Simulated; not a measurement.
Reactions of FGeH5OSSi (`O[SiH](F)[S][GeH3]`).

Program: an electronic-structure code. Geometries: PBE0-D4/def2-TZVP. ΔE: electronic, gas phase. CCSD(T)/CBS adds triple-zeta CCSD(T) − MP2 to the extrapolated MP2 energy (def2 sets, frozen cores). Functionals use def2-TZVPP. Elements past krypton have def2 core potentials. For Br, Ge, Te outer-core shells are correlated without core-valence functions, which leaves a few kJ/mol of doubt a bond. Scalar relativity is left out up to krypton. Each species was taken in one conformer, which may not be the lowest.

| reaction | r2SCAN-D4 (eV) | ωB97X-V (eV) | MP2/CBS(def2) (eV) | CCSD(T)/CBS(def2) (eV) |
| --- | --- | --- | --- | --- |
| `O[SiH](F)[S][GeH3]` + `[GeH3][TeH]` → `[GeH3][Te][GeH3]` + `O[SiH](F)S` | -0.19 | -0.17 | -0.27 | -0.22 |
| `O[SiH](F)[S][GeH3]` + `NCS` → `SC[NH][GeH3]` + `O[SiH](F)S` | 0.41 | 0.41 | 0.42 | 0.40 |
| `O[SiH](F)[S][GeH3]` + `B[NH][GeH3]` → `O[SiH](F)[NH][GeH3]` + `B[S][GeH3]` | 0.40 | 0.41 | 0.41 | 0.39 |
| `O[SiH](F)[S][GeH3]` + `C[SiH2]Br` → `O[SiH2][S][GeH3]` + `FC[SiH2]Br` | 2.85 | 2.78 | 3.00 | 2.88 |
| `O[SiH](F)[S][GeH3]` + `CN[SiH2]Cl` → `CN([SiH2]Cl)[SiH](O)F` + `[SH][GeH3]` | 0.03 | 0.01 | 0.03 | -0.01 |

Largest T1 diagnostic: 0.014, for `B[S][GeH3]`.

Wall-clock times of runs on species here: PBE0-D4/def2-TZVP vibrational analysis (12 runs), 33 s to 2.5 min each. They ran on 2 to 4 threads of various AMD EPYC, Arm Neoverse and Intel Xeon processors (where recorded), plus one NVIDIA H100 GPU for one of the runs. Some shared hosts and GPUs; development build.
